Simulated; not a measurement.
Program: an electronic-structure code. Geometries: PBE0-D4/def2-TZVP. ΔE: electronic, gas phase. CCSD(T)/CBS adds triple-zeta CCSD(T) − MP2 to the extrapolated MP2 energy (def2 sets, frozen cores). This one scheme is used for every species. Elements past krypton have def2 core potentials. For In outer-core shells are correlated without core-valence functions, which leaves a few kJ/mol of doubt a bond. Each species was taken in one conformer, which may not be the lowest.

`[NH2][InH2]` + `N=C=O` → `O=C=[N][InH2]` + NH₃  (ligand exchange at the In–N bond)

`[NH2][InH2]`:

Z-matrix (Å, degrees):
```
N
In 1 2.007
H 1 1.006 2 124.3
H 1 1.006 2 124.3 3 -179.6
H 2 1.712 1 115.0 3 -0.2
H 2 1.712 1 115.0 3 179.8
```

`N=C=O`:

```xyz
4

N     0.680    0.256    0.241
C    -0.286   -0.390   -0.089
O    -1.139   -1.125   -0.372
H     0.744    1.258    0.220
```

`O=C=[N][InH2]`:

```xyz
6

O    -1.503   -1.319   -2.054
C    -1.070   -0.579   -1.256
N    -0.672    0.220   -0.454
In    0.782    0.496    0.959
H     0.629    2.019    1.702
H     1.835   -0.837    1.102
```

NH₃:

Cartesian coordinates in Å:
```
N -0.202 -0.174 0.092
H -0.120 -0.193 -0.917
H -0.383 0.787 0.357
H 0.705 -0.421 0.468
```

```json
{"level": "MP2/def2-SVP", "ΔE (kJ/mol)": "-64.9"}
{"level": "CCSD(T)/def2-TZVPP", "ΔE (kJ/mol)": "-62.6"}
```

Q: What does CCSD(T)/CBS give? (An estimate is asked.)

A: Computed: -61.7 kJ/mol. The listed levels differ from it by -3.2, -0.9 kJ/mol.

Largest T1 diagnostic among the species: 0.018.

In def2-TZVPP, CCSD(T) changes the Hartree–Fock value by +15.9 kJ/mol (the triples alone add +2.0 kJ/mol) and MP2 changes it by +14.7 kJ/mol. From r2SCAN to r2SCAN0 (25 % exact exchange), in def2-TZVPP and without D4, ΔE moves by −4.7 kJ/mol.

CCSD(T)/CBS has its own doubt, a few kJ/mol and more with outer-core shells, so smaller differences from it don't rank the levels.

Wall-clock times of runs on species here (4 to 6 atoms): CCSD(T)/def2-SVP single point (4 runs), 0.51 to 1.1 s each; PBE0-D4/def2-TZVPP single point (4 runs), 0.46 to 1.2 s each; CCSD(T)/def2-TZVPP single point (4 runs), 1.6 to 11 s each; PBE0-D4/def2-TZVP relaxation (4 runs), 2.4 to 21 s each; PBE0-D4/def2-TZVP vibrational analysis (4 runs), 7.5 to 35 s each. They ran on 2 to 4 threads of AMD EPYC 7R13 or Intel Xeon 6975P-C (where recorded). Some hosts were shared, so the times are rough. The program was a development build.
